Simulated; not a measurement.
Reactions of `CC[N](C)[Sn]([Cl])([Cl])[Cl]`.

Isolated molecules relaxed with PBE0-D4/def2-TZVP; ΔE leaves out vibrations. CCSD(T)/CBS is the MP2 limit (def2-TZVPP, def2-QZVPP) plus CCSD(T) − MP2 in def2-TZVPP, frozen cores. This one scheme is used for every species, atoms too. For atomizations the MP2-based limit and the directly extrapolated one differ by several kJ/mol either way, and by 10 to 25 for some Ge, Se and Sn compounds, so smaller differences from it don't rank the levels. Open shells (•) are unrestricted, without spin–orbit coupling. Spin–orbit coupling would lower the free atoms: a little for C, Cl; strongly for Sn. Elements past krypton have def2 core potentials. For I, Sn outer-core shells are correlated without core-valence functions, so the limit isn't a true one: a few kJ/mol of doubt a bond, and 10 to 20 or more in all where bonds break to atoms. Each species was taken in one conformer, which may not be the lowest.

(1) Order these by ΔE at CCSD(T)/CBS, lowest first. (Estimate.)
A. `CC[N](C)[Sn]([Cl])([Cl])[Cl]` + HCl → `[Cl][Sn]([Cl])([Cl])[Cl]` + `CCNC`
B. `CC[N](C)[Sn]([Cl])([Cl])[Cl]` + `CC(C)N` → `CC(C)[NH][Sn]([Cl])([Cl])[Cl]` + `CCNC`
C. `CC[N](C)[Sn]([Cl])([Cl])[Cl]` + H₂S → `[SH][Sn]([Cl])([Cl])[Cl]` + `CCNC`
D. `CC[N](C)[Sn]([Cl])([Cl])[Cl]` + H–F → `[F][Sn]([Cl])([Cl])[Cl]` + `CCNC`
E. `CC[N](C)[Sn]([Cl])([Cl])[Cl]` + `CCNC` → `CC[N](C)[Sn]([Cl])([Cl])[N](C)CC` + HCl
F. `CC[N](C)[Sn]([Cl])([Cl])[Cl]` → 3 C• + 3 Cl• + 8 H• + N• + Sn•
G. 2 `CC[N](C)[Sn]([Cl])([Cl])[Cl]` → `CC[N](C)[Sn]([Cl])([Cl])[N](C)CC` + `[Cl][Sn]([Cl])([Cl])[Cl]`
H. `CC[N](C)[Sn]([Cl])([Cl])[Cl]` + HI → `[Cl][Sn]([Cl])([Cl])[I]` + `CCNC`

Largest T1 diagnostic: 0.012, for `[F][Sn]([Cl])([Cl])[Cl]`.

Answers

(1) H (-0.96 eV), A (-0.63 eV), C (-0.47 eV), D (-0.23 eV), B (-0.02 eV), G (+0.11 eV), E (+0.74 eV), F (+59.17 eV).

Wall times of runs on species here (2 to 27 atoms): PBE0-D4/def2-TZVPP single point (13 runs), 0.15 to 12 s each on 2 to 11 threads, plus one NVIDIA H100 GPU for 3 of the runs; PBE0-D4/def2-TZVP vibrational analysis (11 runs), 1.2 s to 4.7 min each on 2 to 5 threads, plus one NVIDIA H100 GPU for 2 of the runs. They ran on various AMD EPYC and Arm Neoverse processors (where recorded). Some hosts and some GPUs were shared, so the times are rough. The program was a development build.
